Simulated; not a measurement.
Mulliken charges of CH₄B₂O, SMILES `OB1BC1` from PBE/def2-TZVPP (PBE0-D4/def2-TZVP geometry).

```csv
atom,x (Å),y (Å),z (Å),charge (e)
O1,-0.881,0.859,-1.404,-0.229
B2,-0.234,0.559,-0.271,0.197
B3,0.420,0.260,1.087,-0.262
C4,0.365,-0.931,0.192,-0.208
H5,-1.411,1.656,-1.333,0.229
H6,1.172,0.493,1.969,0.026
H7,1.079,-1.750,0.237,0.122
H8,-0.418,-1.203,-0.532,0.125
```

Problem. By hand: the dipole of these point charges (1 e Å = 4.8032 D).

Solution. Σ q r = (-0.244, 0.067, -0.348) e Å, of length 0.430 e Å = 2.07 D.

Problem. How does the dipole of the full density compare? (Estimate.)

Solution. The calculation gave: (-0.227, 0.057, -0.249) e Å, 1.64 D; the point charges give 1.26 times that, at 7° from its direction.

Point charges leave out the atoms' own dipoles, such as those of lone pairs, and Mulliken's split depends on the basis, so the two needn't agree.

Wall times of runs on this molecule (8 atoms): PBE0-D4/def2-TZVPP single point, 1.6 s; PBE0-D4/def2-TZVP relaxation, 17 s; PBE0-D4/def2-TZVP vibrational analysis, 60 s. They ran on 2 threads of Arm Neoverse V2. The hosts were shared with other jobs. The program was a development build.
